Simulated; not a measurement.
Reaction (formal exchange of groups at a Zn–Ge bond): `[F][Zn][GeH]1[CH2][SiH2]1` + `[OH][AlH2]` → `[OH][AlH][Zn][F]` + `[CH2]1[SiH2][GeH2]1`

Program: an electronic-structure code. Geometries: PBE0-D4/def2-TZVP. ΔE: electronic, gas phase. CBS: MP2 limit from def2 TZ/QZ plus the TZ coupled-cluster correction, frozen cores. This one scheme is used for every species. Functionals use def2-TZVPP. For Ge outer-core shells are correlated without core-valence functions, which leaves a few kJ/mol of doubt a bond. Scalar relativity is left out up to krypton. One conformer a species, not always the lowest.

```tsv
level	ΔE (kJ/mol)	difference from CCSD(T)/CBS
r2SCAN-D4	22.8	-5.6
PBE0-D4	20.9	-7.5
r2SCAN0-D4	24.6	-3.8
BHLYP-D4	24.6	-3.8
CAM-B3LYP-D4	20.9	-7.5
ωB97X-V	20.7	-7.7
PBE-QIDH	26.0	-2.4
BLYP	18.4	-10.0
r2SCANh	22.9	-5.5
r2SCAN0	23.9	-4.5
LC-ωPBE	18.8	-9.6
MP2/def2-SVP	39.2	10.8
CCSD(T)/def2-TZVPP	25.7	-2.7
HF/def2-QZVPP	21.9	-6.5
SCS-MP2/def2-QZVPP	31.5	3.1
MP2/CBS(def2)	37.1	8.7
CCSD(T)/CBS	28.4	0
```

Largest T1 diagnostic among the species: 0.016.

At CCSD(T), def2-SVP lies +3.4 kJ/mol from the extrapolated value and def2-TZVPP −2.7 kJ/mol. From BLYP to BHLYP (50 % exact exchange), in def2-TZVPP and without D4, ΔE moves by +3.2 kJ/mol.

CCSD(T)/CBS has its own doubt, a few kJ/mol and more with outer-core shells, so smaller differences from it don't rank the levels.

Wall times of runs on species here (5 to 10 atoms): CCSD(T)/def2-SVP single point (2 runs), 0.51 to 4.1 s each on 2 to 4 threads; PBE0-D4/def2-TZVP vibrational analysis (4 runs), 22 s to 2 min each on 2 to 4 threads, plus one NVIDIA H100 GPU for one of the runs. They ran on AMD EPYC 7R13 or Arm Neoverse V1 (where recorded). Some hosts and some GPUs were shared, so the times are rough. The program was a development build.
